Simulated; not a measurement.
Reactions of `F[SiH2]OP`.

Isolated molecules relaxed with PBE0-D4/def2-TZVP; ΔE leaves out vibrations. CCSD(T)/CBS adds triple-zeta CCSD(T) − MP2 to the extrapolated MP2 energy (def2 sets, frozen cores). This one scheme is used for every species. DFT in def2-TZVPP. B3LYP here is the variant with VWN-RPA as its local correlation; programs differ in this. Elements past krypton have def2 core potentials. For Ga, Sn outer-core shells are correlated without core-valence functions, which leaves a few kJ/mol of doubt a bond. Scalar relativity is left out up to krypton. One conformer a species, not always the lowest.

```tsv
reaction	B3LYP-D4 (kJ/mol)	r2SCAN-D4 (kJ/mol)	CCSD(T)/CBS(def2) (kJ/mol)
`F[SiH2]OP` + `[PH2][GaH2]` → `P[PH][GaH2]` + `O[SiH2]F`	-9	-27	-22
`F[SiH2]OP` + `C1N[SiH2]1` → `PN1C[SiH2]1` + `O[SiH2]F`	-11	-11	-11
`F[SiH2]OP` + `OB(F)F` → `FB(F)OP` + `O[SiH2]F`	13	13	14
`F[SiH2]OP` + `C[NH][ZnH]` → `P[NH][ZnH]` + `CO[SiH2]F`	5	4	5
`F[SiH2]OP` + `C1C[SiH2]1` → `P[SiH]1CC1` + `O[SiH2]F`	-37	-49	-43
`F[SiH2]OP` + trisilane → `[SiH3]P` + `F[SiH2]O[SiH2][SiH3]`	-119	-121	-123
`F[SiH2]OP` + `F[CH]([SiH3])[SnH3]` → `F[SiH2][CH](F)[SnH3]` + `[SiH3]OP`	21	23	23
`F[SiH2]OP` + `S=C1C[SiH2]1` → `[SiH3]OP` + `F[SiH]1CC1=S`	33	33	35
`F[SiH2]OP` + `C[SiH2]O` → `C[SiH2]OP` + `O[SiH2]F`	-5	-5	-5
`F[SiH2]OP` + `CC1CCC1` → `C[SiH2]OP` + `FC1CCC1`	162	159	173
```

Largest T1 diagnostic: 0.017, for `S=C1C[SiH2]1`.

Wall times of runs on species here (5 to 15 atoms): PBE0-D4/def2-TZVPP single point (25 runs), 0.75 to 5.5 s each; PBE0-D4/def2-TZVP vibrational analysis (21 runs), 20 s to 6.5 min each. They ran on 2 to 4 threads of various AMD EPYC, Arm Neoverse and Intel Xeon processors (where recorded). Some hosts were shared with other jobs. The program was a development build.
